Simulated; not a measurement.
Values are calculated unless marked as measured or tabulated.
Lv100+, configuration [Ne] 3s2 3p4 (not the ground configuration).

Level of theory: Dirac Kohn-Sham, LDA (Slater exchange, Perdew-Wang correlation), spin-unpolarised, spherical densities, finite nucleus; open shells fill j = l - 1/2 first; Fermi nuclear charge, rms radius 6.12 fm (estimated from 0.836 A^(1/3) + 0.57 fm) (a radial shooting solver on a logarithmic mesh with Libxc functionals).

Energy parts (Ry):
total: -73765.1669
kinetic: 122330.2471
electron-nucleus: -200525.8355
Hartree: 5075.6969
exchange-correlation: -645.2754

Orbitals (lengths in bohr, moments of r in powers of bohr; r(max) is where P^2 peaks):
orbital,occ.,eigenvalue (Ry),r(max),<r^2>
1s1/2,2,-16304.16,0.004768,0.0001239
2s1/2,2,-3987.210,0.03214,0.001720
2p1/2,2,-3929.457,0.02025,0.001078
2p3/2,4,-2935.839,0.03290,0.002180
3s1/2,2,-1559.687,0.09079,0.01057
3p1/2,2,-1536.185,0.08168,0.009017
3p3/2,2,-1263.244,0.1038,0.01374
3d3/2,0,-1231.691,0.07709,0.009700
3d5/2,0,-1183.704,0.08233,0.01084
4s1/2,0,-810.1602,0.1860,0.03846
4p1/2,0,-800.0929,0.1782,0.03577
4p3/2,0,-692.3502,0.2103,0.04832

The highest occupied level is 3p3/2 at -17187.3 eV. The electron density at the nucleus is 4.964e+07 e/bohr^3. The density falls to 0.001 e/bohr^3 at r = 0.35 bohr. Summed over all electrons, <r^2> = 0.08121 bohr^2, which gives a Langevin (diamagnetic) susceptibility term of -0.0643 x 10^-6 cm^3/mol.

Time and hardware: the run behind this took 0.09 s on one thread (processor not recorded).
